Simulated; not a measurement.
Q: Isoelectronic series with 47 electrons, all held in the configuration [Kr] 4d10 5s1, which need not be the ground one along the series. Method: scalar-relativistic Kohn-Sham, BLYP, spin-polarised, spherical densities, finite nucleus; open shells are filled with parallel spins first (spin-orbit coupling, left out, can overturn this in heavy ions); Fermi nuclear charge, rms radius of each element as measured or else 0.836 A^(1/3) + 0.57 fm; computed with a radial shooting solver on a logarithmic mesh with Libxc functionals. Total energies (hartree) and mean radii <r> (bohr) (* marks an orbital that is empty in some or all of the ions):

ion    E (hartree)  5s down*   5s up  4d down   4d up
Ag     -5316.51296     3.189   3.134    1.415   1.430
Te5+   -6789.42376     1.819   1.813   0.9516  0.9552
La10+   -8468.2700     1.375   1.372   0.7487  0.7504
Sm15+  -10358.4220     1.121   1.119   0.6237  0.6247
Ho20+  -12467.0317    0.9504  0.9485   0.5366  0.5373
Hf25+  -14802.7128    0.8254  0.8238   0.4718  0.4722
Ir30+  -17375.8954    0.7290  0.7277   0.4212  0.4216
Pb35+  -20198.8650    0.6519  0.6508   0.3806  0.3809
Fr40+  -23286.2320    0.5884  0.5874   0.3472  0.3474
U45+   -26656.0316    0.5349  0.5341   0.3191  0.3193
Bk50+  -30331.3624    0.4890  0.4883   0.2951  0.2953
No55+  -34337.8085    0.4489  0.4483   0.2744  0.2746
Bh60+  -38710.0061    0.4135  0.4130   0.2564  0.2565
Cn65+  -43490.2747    0.3818  0.3814   0.2405  0.2406

Estimate the row of Ts70+.

A: E (hartree) -48735.7436; 5s down* 0.3531; 5s up 0.3528; 4d down 0.2263; 4d up 0.2265.

Run times: 15 timed runs behind this took 0.21 to 3.3 s of wall time each (median 0.22 s), on one thread of Arm Neoverse V2. The hosts were shared with other jobs.
